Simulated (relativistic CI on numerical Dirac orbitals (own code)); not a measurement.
## Sensitivity of the levels of Rn67+ to α and to the nuclear radius

These numbers are calculated, not measured: Dirac-Coulomb-Breit CI, KLI orbitals optimised for each configuration, derivatives by finite differences, unscaled Slater integrals, QED left out (own radial code, finite nucleus).

Configurations in the expansion (outside the closed core [Ne]): 3s2 3p6 3d, 3s2 3p5 3d2, 3s 3p6 3d2, 3s2 3p6 4s, 3s2 3p6 4p, 3p6 3d3, 3p5 3d4. Double excitations out of closed p, d and f shells are left out; levels of such configurations are missing from the list, as are those of other unlisted configurations, and high levels can miss mixing partners.

With x = (α/α₀)² − 1 an excitation energy changes as ω = ω₀ + qx; K = 2q/ω₀ is the relative enhancement. Terms are leading LS components, so labels can repeat. The field-shift factor is F = δν/δ⟨r²⟩ for the transition from the lowest level.

Lowest level 3s2 3p6 3d 2D_3/2.

```
               Level  ω₀ (cm⁻¹)   q (cm⁻¹)  F (GHz/fm²)
   3s2 3p6 3d 2D_5/2    1255471   1.29e+06         61.3
 3s2 3p5 3d2 4D°_3/2    2503845     213600         59.3
 3s2 3p5 3d2 4D°_1/2    2539311     246100         60.8
 3s2 3p5 3d2 4F°_5/2    2573796     213600         60.1
 3s2 3p5 3d2 2G°_7/2    2590091     195600         59.5
 3s2 3p5 3d2 2P°_3/2    2831453     242300         62.4
 3s2 3p5 3d2 4D°_5/2    3697896  1.492e+06          120
 3s2 3p5 3d2 4G°_9/2    3736438  1.475e+06          120
 3s2 3p5 3d2 4F°_7/2    3773725  1.491e+06          121
 3s2 3p5 3d2 4D°_3/2    3816185  1.504e+06          120
 3s2 3p5 3d2 4P°_5/2    3832255  1.494e+06          121
3s2 3p5 3d2 2H°_11/2    3842862  1.466e+06          121
 3s2 3p5 3d2 2G°_7/2    3859316  1.481e+06          121
 3s2 3p5 3d2 2S°_1/2    3929731    1.5e+06          121
 3s2 3p5 3d2 2F°_7/2    3970956  1.493e+06          123
 3s2 3p5 3d2 4D°_5/2    3988849  1.499e+06          123
 3s2 3p5 3d2 2G°_9/2    4018204  1.485e+06          123
 3s2 3p5 3d2 4S°_3/2    4026123  1.512e+06          124
 3s2 3p5 3d2 2D°_3/2    4209495  1.535e+06          107
 3s2 3p5 3d2 2F°_5/2    4274884  1.503e+06          122
 3s2 3p5 3d2 2P°_1/2    4332773  1.501e+06          116
3s2 3p5 3d2 4G°_11/2    4986259  2.746e+06          182
 3s2 3p5 3d2 2D°_5/2    5069335  2.771e+06          182
```

At this charge energies of transitions that change n are usually good to better than 1 %, and those within a shell (Δn = 0) to a few per cent.

Problem. Which transition from the lowest level has the largest |K|?

Solution. 3s2 3p6 3d 2D_5/2 at 1255471 cm⁻¹, K = 2.05.
